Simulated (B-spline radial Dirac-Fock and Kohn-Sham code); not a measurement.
**Photoemission from At³⁺ at Cr Kα (5414.7 eV), detector at θ = 54.7°, φ = 180°**

System: astatine as At³⁺, configuration 1s2 2s2 2p6 3s2 3p6 3d10 4s2 4p6 4d10 4f14 5s2 5p6 5d10 6s2 6p2. These are calculated numbers from a radial finite-basis atomic code; the model is Dirac-Hartree-Slater photoionisation with a Latter tail; cross sections with all multipoles, angular parameters from the dipole term and its interference with E2. Thresholds are orbital energies of the model. For linearly polarised light dσ/dΩ = σ/(4π) [1 + β P₂(cos θ) + (δ + γ cos²θ) sin θ cos φ], with θ from the polarisation vector and φ the angle between the beam and the projection of the electron momentum on the plane normal to the polarisation. The dipole factor is 1 + βP₂ and the non-dipole term is the rest of the bracket. Open shells are filled statistically over j.

```
subshell  threshold (eV)  σ (kb)     β      γ       δ  dipole factor  non-dipole term  dσ/dΩ (kb/sr)
      3s          4318.4    12.4  1.85   1.02  -0.001          1.002           -0.277          0.716
   3p1/2          4024.8    18.7  1.42   0.30   0.029          1.001           -0.106           1.33
   3p3/2          3430.5    41.2  1.51   0.00   0.014          1.001           -0.011           3.24
   3d3/2          2943.5    47.1  1.21   0.09   0.078          1.001           -0.089           3.41
   3d5/2          2817.8    63.1  1.22   0.20   0.074          1.001           -0.115           4.45
      4s          1053.9    4.08  1.88   0.15  -0.003          1.002           -0.038          0.313
   4p1/2           923.2    5.23  1.69   0.00  -0.008          1.001           +0.007          0.420
   4p3/2           773.7    10.4  1.74  -0.03   0.010          1.002           -0.001          0.825
   4d3/2           559.1    8.55  1.40   0.49   0.070          1.001           -0.190          0.552
   4d5/2           531.0    11.4  1.31   0.56   0.070          1.001           -0.209          0.721
   4f5/2           249.6    2.22  0.95   1.06   0.235          1.001           -0.482         0.0918
   4f7/2           242.8    2.74  0.92   1.08   0.240          1.001           -0.489          0.111
      5s           228.2   0.991  1.88   0.05  -0.004          1.002           -0.012         0.0780
   5p1/2           180.6    1.13  1.71   0.01  -0.008          1.002           +0.004         0.0904
   5p3/2           149.5    2.14  1.76   0.01   0.010          1.002           -0.010          0.169
   5d3/2           80.58    1.28  1.42   0.55   0.067          1.001           -0.204         0.0812
   5d5/2           76.30    1.68  1.32   0.61   0.068          1.001           -0.221          0.105
      6s           51.97   0.179  1.88   0.04  -0.004          1.002           -0.007         0.0141
   6p1/2           39.63  0.0568  1.71   0.01  -0.008          1.002           +0.003        0.00454
   6p3/2           35.02   0.104  1.77   0.01   0.010          1.002           -0.012        0.00819
```
